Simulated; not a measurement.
All-electron atom: neutral moscovium in [Rn] 5f14 6d10 7s2 7p3 (a chosen configuration; the ground configuration is not known). Method: non-relativistic Kohn-Sham, exchange-only LDA, spin-polarised, spherical densities, point nucleus; open shells are filled with parallel spins first (spin-orbit coupling, left out, can overturn this in heavy ions); relativity is left out, which matters for an element this heavy; computed with a radial shooting solver on a logarithmic mesh with Libxc functionals.

Unscreened Slater integrals over Kohn-Sham orbitals (eV). They are taken over the spin-up orbitals.

| integral | value |
|---|---|
| F0(7p,7p) | 7.2257 |
| F2(7p,7p) | 3.9068 |
| F0(7p,7s) | 7.9224 |
| G1(7p,7s) | 5.1834 |
| F0(7p,6d) | 9.0119 |
| F2(7p,6d) | 2.6265 |
| G1(7p,6d) | 0.80054 |
| G3(7p,6d) | 0.71507 |
| F0(7p,6p) | 9.1740 |
| F2(7p,6p) | 2.0751 |
| G0(7p,6p) | 0.29648 |
| G2(7p,6p) | 0.41620 |
| F0(7s,7s) | 8.9266 |
| F0(7s,6d) | 10.779 |
| G2(7s,6d) | 1.5245 |
| F0(7s,6p) | 11.059 |
| G1(7s,6p) | 0.65773 |
| F0(6d,6d) | 17.150 |
| F2(6d,6d) | 9.2256 |
| F4(6d,6d) | 6.2558 |
| F0(6d,6p) | 18.740 |
| F2(6d,6p) | 9.8632 |
| G1(6d,6p) | 12.118 |
| G3(6d,6p) | 7.6570 |
| F0(6p,6p) | 20.985 |
| F2(6p,6p) | 11.541 |

Derived for the open shells (J is the average intra-shell exchange parameter used in DFT+U). 7p: J = F2/5 = 0.7814 eV.

Cost: the run behind this needed 0.34 s on one thread (processor not recorded).
